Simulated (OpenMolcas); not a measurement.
Cm4+ with 7 ligands (fluoride) in pentagonal bipyramidal coordination (D5h) at 2.23 Å, the axial distance 2.275 Å. A charge of +0.429 e stands 2.4 Å behind each ligand. Ligand basis ANO-RCC-VDZP.

- Program: OpenMolcas 26.06
- Method: CASSCF
- Basis: ANO-RCC-VTZP [9s8p6d4f2g1h]
- Scalar Hamiltonian: DKH2, point nucleus
- Active space: 6 electrons in 7 orbitals (5f)
- State averaging: 2S+1 = 7 even, 7 roots; 2S+1 = 5 even, 105 roots kept (CI in the orbitals of an earlier block, 89 in the spin-orbit step); 2S+1 = 3 even, 136 roots kept (CI in the orbitals of an earlier block, 74 in the spin-orbit step); 2S+1 = 1 even, 20 roots kept (CI in the orbitals of an earlier block, 0 in the spin-orbit step)
- Spin-orbit coupling: state interaction with AMFI integrals over the reference wave functions

Q: What is the spin-free ground state?

A: A state of multiplicity 7, 2-fold in its orbital part, 100 % from free-ion F terms; it has the highest spin that f6 allows.

Q: Where is the first state of the same spin?

A: A 1-fold state lies at 407 cm-1 above the ground state.

Q: What are the lowest two levels with spin-orbit coupling?

A: A 1-fold level, then a 1-fold level 2136 cm-1 above it. Their leading multiplicities are 7 (58 %) and 7 (70 %).

Q: What is χT at 300 K, and how does it compare with the textbook value?

A: Hund's rules give f6 a J = 0 ground level with no moment of its own; the computed χT of 0.204 cm3 K/mol at 300 K comes from higher levels.

High states are left out of the spin-orbit mixing, so the order of close 5f levels may be wrong. Without dynamic correlation the ligand-field splitting of an f shell can come out too small, at times by half. The first state left out of the spin-orbit step lies near 39000 cm-1 above the lowest spin-free state of the reference (among the parities and spins computed), and the lists stop at four fifths of that energy or lower. No measured value stands beside these numbers; the geometry was imposed, not optimised, and the real ion may take another.

Time and hardware: the OpenMolcas run behind this (8 atoms in its input) took 5.6 min of wall time on one thread of Arm Neoverse V2. Command: `OMP_NUM_THREADS=1 MOLCAS_MEM=2457 MOLCAS_PROJECT=a pymolcas a.inp > a.log`. The host was shared with other jobs.
